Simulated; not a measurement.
Species: the magnesium ion Mg4.25+. Configuration: [He] 2s2 2p(up 2, down 1.75) (fractional occupations, a model configuration).

Method: scalar-relativistic Kohn-Sham, PBEsol, spin-polarised, spherical densities, finite nucleus; Fermi nuclear charge, rms radius 3.057 fm; computed with a radial shooting solver on a logarithmic mesh with Libxc functionals.

Energy parts (hartree):
part                      energy
total                 -190.68837
kinetic                190.99127
electron-nucleus      -431.30767
Hartree                 62.87257
exchange-correlation   -13.24454

Orbitals (lengths in bohr, moments of r in powers of bohr; r(90%) holds 90 % of the orbital's charge):
| orbital | occ. | eigenvalue (hartree) | <r^4> | <r> | r(90%) |
|---|---|---|---|---|---|
| 1s up | 1 | -50.24843 | 0.001371 | 0.1307 | 0.234 |
| 1s down | 1 | -50.23429 | 0.001369 | 0.1306 | 0.233 |
| 2s up | 1 | -6.21231 | 0.4302 | 0.6436 | 1.00 |
| 2s down | 1 | -6.18420 | 0.4333 | 0.6446 | 1.01 |
| 2p up | 2 | -5.05878 | 0.4103 | 0.5974 | 0.989 |
| 2p down | 1.75 | -5.02747 | 0.4151 | 0.5988 | 0.992 |

The highest occupied level is 2p down at -136.80 eV. The spin density at the nucleus is -0.0463 e/bohr^3 (1s -0.2150, 2s 0.1687). The density falls to 0.001 e/bohr^3 at r = 1.86 bohr.

Time and hardware: the calculation behind this needed 0.07 s (wall time) on one thread (processor not recorded).
